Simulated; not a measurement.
Spin states of [Zn(SH)]+ ([SH][Zn+]). Each multiplicity (1, 3) was relaxed separately, from its own r2SCANh/def2-TZVP geometry; that of the singlet:

```xyz
3

Zn    -0.8724    -0.9902    -0.7129
S     -0.0164     0.8341    -0.0129
H      0.8887     0.1560     0.7259
```

Charge 1. Energies are electronic, without zero-point terms. Only these multiplicities were tried. The multiplicity alone is fixed; the spatial state is the one that the search reached.

**Question.** Which multiplicity is lowest with frozen-core CCSD(T)/def2-TZVP (restricted for the singlet, unrestricted otherwise), and by how much?

**Answer.** Singlet < triplet. The singlet lies lowest; the triplet follows 25.3 kcal/mol above it.

```
state    ΔE (kcal/mol)  <S²> of the reference  point group     bonding  Hessian
-------  -------------  ---------------------  -----------  ----------  -------
singlet            0.0                   0.00           Cs  same bonds  minimum
triplet           25.3                   2.02           Cs  same bonds  minimum
```

- singlet: distances Zn1–S2 2.164 Å.
- triplet: distances Zn1–S2 2.547 Å.

Frozen core orbitals: 10, fewer than the noble-gas cores hold.
